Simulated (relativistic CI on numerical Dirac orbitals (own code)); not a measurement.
# Electric-dipole transitions in At LXX

Computed by Dirac-Coulomb-Breit CI, separate exchange-only KLI orbitals for each configuration, QED by a radiative potential, unscaled Slater integrals (own radial code, finite nucleus).

Configurations in the expansion (outside the closed core [Ne]): 3s2 3p4, 3s2 3p3 3d, 3s 3p5, 3p6, 3s 3p4 3d, 3s 3p3 3d2, 3p5 3d, 3s2 3p2 3d 4p, 3s2 3p3 4s, 3s 3p3 3d 4s, 3p5 4s, 3s2 3p3 4p, 3p5 4p, 3s2 3p3 4d, 3s2 3p3 4f, 3s 3p4 4s, 3p4 3d 4p, 3s 3p4 4p, 3s 3p4 4d, 3s 3p4 4f, 3s2 3p3 5s, 3s2 3p3 5p, 3s2 3p2 4s 4p, 3s2 3p3 5d, 3s2 3p3 5f, 3s2 3p3 5g, 3s 3p3 4s2, 3s 3p4 5s, 3s2 3p2 3d2, 3s2 3p 3d3, 3s 3p2 3d3, 3s2 3p 3d2 4s, 3s2 3p 3d2 4p, 3s2 3p 3d2 4d, 3p4 3d2, 3p3 3d3, 3p3 3d2 4s, 3p3 3d2 4p, 3p3 3d2 4d, 3s2 3p2 3d 4s, 3s 3p2 3d2 4s, 3s2 3p 3d 4s2, 3s2 3p 3d 4s 4p, 3s2 3p 3d 4s 4d, 3p4 3d 4s, 3p3 3d 4s2, 3p3 3d 4s 4p, 3p3 3d 4s 4d, 3s2 3p2 4s2, 3s 3p2 3d 4s2, 3s2 3p 4s2 4p, 3s2 3p 4s2 4d, 3s2 3p2 4p2, 3s2 3p 3d 4p2, 3s 3p2 3d 4p2, 3s2 3p 4s 4p2, 3s2 3p 4p3, 3s2 3p 4p2 4d, 3s 3p3 4s 4p, 3s 3p2 3d 4s 4p, 3s 3p2 4s2 4p, 3s 3p2 4s 4p2, 3s 3p2 4s 4p 4d. Double excitations out of closed p, d and f shells are left out; levels of such configurations are missing from the list, as are those of other unlisted configurations, and high levels can miss mixing partners. These lack a partner that the ground configuration has and come out too high: 3s2 3p3 4f, 3s 3p4 4p, 3s 3p4 4d, 3s 3p4 4f, 3s2 3p3 5s.

```csv
λ vac (Å),Lower,Upper,A (s⁻¹),gf,Branching (%)
11.896,3s2 3p3 3d 3D°_2 [3],3s2 3p2 3d2 3D_1 [63],1.37e+13,8.75e-01,61.4
11.930,3s2 3p2 3d2 1G_4 [17],3s2 3p 3d3 1F°_3 [189],1.57e+13,2.35e+00,86.2
11.970,3s2 3p2 3d2 3F_3 [15],3s2 3p 3d3 3D°_2 [181],1.59e+13,1.71e+00,88.1
11.982,3s2 3p3 3d 3F°_3 [5],3s2 3p2 3d2 3D_2 [64],1.58e+13,1.70e+00,92.1
12.002,3s2 3p3 3d 3D°_3 [9],3s2 3p2 3d2 3P_2 [111],1.72e+13,1.85e+00,93.3
12.004,3s2 3p3 3d 3F°_4 [7],3s2 3p2 3d2 3D_3 [103],1.64e+13,2.49e+00,98.4
12.013,3s2 3p2 3d2 1G_4 [17],3s2 3p 3d3 3F°_4 [185],1.63e+13,3.17e+00,78.7
12.021,3s2 3p2 3d2 3F_4 [19],3s2 3p 3d3 3F°_3 [239],1.25e+13,1.89e+00,67.8
12.044,3s2 3p3 3d 3F°_3 [5],3s2 3p2 3d2 3F_3 [62],2.01e+13,3.06e+00,96.4
12.056,3s2 3p3 3d 3D°_2 [3],3s2 3p2 3d2 3F_2 [61],9.07e+12,9.88e-01,69.4
12.071,3s2 3p3 3d 3D°_2 [8],3s2 3p2 3d2 3P_1 [105],1.73e+13,1.14e+00,96.8
12.071,3s2 3p2 3d2 3F_4 [19],3s2 3p 3d3 3G°_5 [237],1.26e+13,3.02e+00,89.3
12.086,3s2 3p4 3P_2 [1],3s2 3p3 3d 3S°_1 [32],1.34e+13,8.83e-01,97.6
12.091,3s2 3p2 3d2 3F_4 [19],3s2 3p 3d3 3F°_4 [236],1.50e+13,2.96e+00,92.0
12.092,3s2 3p3 3d 3D°_1 [10],3s2 3p2 3d2 1D_2 [114],1.33e+13,1.46e+00,84.6
12.137,3s2 3p3 3d 3D°_3 [9],3s2 3p2 3d2 3F_3 [109],1.23e+13,1.90e+00,75.5
12.140,3s2 3p3 3d 3D°_3 [9],3s2 3p2 3d2 3F_4 [108],1.08e+13,2.14e+00,78.0
12.158,3s2 3p3 3d 3D°_2 [8],3s2 3p2 3d2 1D_2 [101],1.09e+13,1.21e+00,91.9
12.161,3s2 3p3 3d 3F°_4 [7],3s2 3p2 3d2 3F_4 [97],1.56e+13,3.11e+00,99.2
12.171,3s2 3p3 3d 3D°_2 [8],3s2 3p2 3d2 3F_3 [99],9.40e+12,1.46e+00,86.9
12.184,3s2 3p4 3P_2 [1],3s2 3p3 3d 3D°_2 [31],1.33e+13,1.48e+00,100.0
12.194,3s2 3p4 1S_0 [2],3s2 3p3 3d 3D°_1 [33],1.25e+13,8.36e-01,67.5
12.241,3s2 3p3 3d 3F°_4 [7],3s2 3p2 3d2 1H_5 [94],5.75e+12,1.42e+00,92.9
12.307,3s2 3p2 3d2 3F_2 [11],3s2 3p 3d3 3F°_2 [125],1.35e+13,1.53e+00,99.5
12.312,3s2 3p4 3P_2 [1],3s2 3p3 3d 3D°_3 [30],8.70e+12,1.38e+00,99.9
12.574,3s2 3p3 3d 3D°_2 [3],3s 3p4 3d 3D_2 [59],5.79e+12,6.86e-01,49.5
12.676,3s2 3p3 3d 3D°_2 [3],3s2 3p2 3d2 5G_3 [56],4.86e+12,8.20e-01,88.2
12.711,3s2 3p2 3d2 1G_4 [17],3s2 3p 3d3 3I°_5 [178],6.10e+12,1.63e+00,89.9
13.032,3s2 3p2 3d2 3F_2 [11],3s 3p3 3d2 3G°_3 [117],8.81e+12,1.57e+00,98.4
26.401,3s2 3p4 3P_2 [1],3s2 3p3 3d 3D°_3 [9],1.05e+12,7.65e-01,100.0
```

Terms are leading LS components. Brackets give the number of a level in order of energy, since labels repeat. The list gives strong lines, with weight on those to low levels, without lines whose two gauges differ by over a factor of 2.5, among the lowest 400 of 10362 levels, so that lines to higher ones, which can be the strongest, are missing. Levels whose partners in the same complex of configurations lie outside the list can be far off, and so can their lines. Rates are taken at the computed energies, electric ones in the length gauge.

At this charge energies of transitions that change n are usually good to better than 1 %, and those within a shell (Δn = 0) to a few per cent.

LS names give the leading component of a level, which can be under half, so a name can repeat, a term be missing and a line seem to break the LS rules.

The run behind this took 14 s on one thread of Arm Neoverse V2. The host was shared with other jobs.
